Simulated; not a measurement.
C2H6N4PdS2, relaxed as a singlet with RKS PBE0-D4/def2-SVP, starting from the GFN2-xTB geometry. Force threshold 0.02 eV/Å.

In the def2 sets Pd takes a core potential; there is no spin–orbit coupling.

Start:

```xyz
15

C     1.101    0.781   -1.711
C     0.858   -0.480    1.937
N     1.971    1.359   -1.212
N    -0.246   -2.165   -0.228
N     1.948   -0.755    1.662
N    -0.899    1.989    0.096
Pd   -0.529   -0.081   -0.062
S    -0.212    0.059   -2.430
S    -0.736   -0.206    2.321
H     0.763   -2.295   -0.092
H    -0.507   -2.521   -1.151
H    -0.745   -2.685    0.499
H     0.035    2.409    0.174
H    -1.441    2.223    0.931
H    -1.360    2.368   -0.735
```

```json
{"step": "1", "energy (eV)": "-33254.0342", "largest force component (eV/Å)": "1.668", "SCF passes": "21"}
{"step": "2", "energy (eV)": "-33254.4792", "largest force component (eV/Å)": "0.910", "SCF passes": "26"}
{"step": "3", "energy (eV)": "-33254.6150", "largest force component (eV/Å)": "0.455", "SCF passes": "23"}
{"step": "4", "energy (eV)": "-33254.6822", "largest force component (eV/Å)": "0.263", "SCF passes": "23"}
{"step": "5", "energy (eV)": "-33254.7373", "largest force component (eV/Å)": "0.267", "SCF passes": "23"}
{"step": "6", "energy (eV)": "-33254.7783", "largest force component (eV/Å)": "0.257", "SCF passes": "23"}
{"step": "7", "energy (eV)": "-33254.8157", "largest force component (eV/Å)": "0.215", "SCF passes": "22"}
{"step": "8", "energy (eV)": "-33254.8458", "largest force component (eV/Å)": "0.431", "SCF passes": "22"}
{"step": "9", "energy (eV)": "-33254.8753", "largest force component (eV/Å)": "0.430", "SCF passes": "22"}
{"step": "10", "energy (eV)": "-33254.9155", "largest force component (eV/Å)": "0.045", "SCF passes": "25"}
{"step": "11 (rejected)", "energy (eV)": "-33254.9096", "largest force component (eV/Å)": "0.258", "SCF passes": "25"}
{"step": "13", "energy (eV)": "-33254.9335", "largest force component (eV/Å)": "0.102", "SCF passes": "24"}
{"step": "15", "energy (eV)": "-33254.9438", "largest force component (eV/Å)": "0.462", "SCF passes": "23"}
{"step": "17", "energy (eV)": "-33254.9613", "largest force component (eV/Å)": "0.062", "SCF passes": "24"}
{"step": "19", "energy (eV)": "-33254.9670", "largest force component (eV/Å)": "0.144", "SCF passes": "25"}
{"step": "21", "energy (eV)": "-33254.9697", "largest force component (eV/Å)": "0.206", "SCF passes": "23"}
{"step": "23", "energy (eV)": "-33254.9718", "largest force component (eV/Å)": "0.061", "SCF passes": "22"}
{"step": "25", "energy (eV)": "-33254.9729", "largest force component (eV/Å)": "0.028", "SCF passes": "22"}
{"step": "27", "energy (eV)": "-33254.9740", "largest force component (eV/Å)": "0.050", "SCF passes": "23"}
{"step": "29", "energy (eV)": "-33254.9747", "largest force component (eV/Å)": "0.099", "SCF passes": "22"}
{"step": "31", "energy (eV)": "-33254.9756", "largest force component (eV/Å)": "0.041", "SCF passes": "23"}
{"step": "33", "energy (eV)": "-33254.9761", "largest force component (eV/Å)": "0.070", "SCF passes": "23"}
{"step": "35", "energy (eV)": "-33254.9763", "largest force component (eV/Å)": "0.048", "SCF passes": "22"}
{"step": "37", "energy (eV)": "-33254.9766", "largest force component (eV/Å)": "0.024", "SCF passes": "23"}
{"step": "39", "energy (eV)": "-33254.9767", "largest force component (eV/Å)": "0.032", "SCF passes": "23"}
{"step": "41", "energy (eV)": "-33254.9768", "largest force component (eV/Å)": "0.009", "SCF passes": "15"}
```

Force components are those of the run's own axes.

End:

```xyz
15

C     0.123    1.432   -2.779
C    -0.101   -1.429    2.782
N    -0.008    2.576   -2.984
N     0.298   -2.037   -0.015
N     0.058   -2.569    2.990
N    -0.310    2.035    0.014
Pd   -0.007   -0.001   -0.001
S     0.288   -0.170   -2.343
S    -0.307    0.167    2.341
H     0.263   -2.443    0.934
H     1.208   -2.269   -0.418
H    -0.410   -2.511   -0.580
H    -0.245    2.445   -0.932
H     0.380    2.505    0.603
H    -1.232    2.267    0.388
```

Bonds lost: C1–Pd7, C2–Pd7 (atoms count from 1).

The force fell under the threshold at step 20, but the optimiser went on and released 0.008 eV more. No frequencies were taken in this run, so the end may be a saddle point.

It took 3.4 min on 4 threads of Arm Neoverse V1 on a shared host, peak host memory 0.63 GiB.
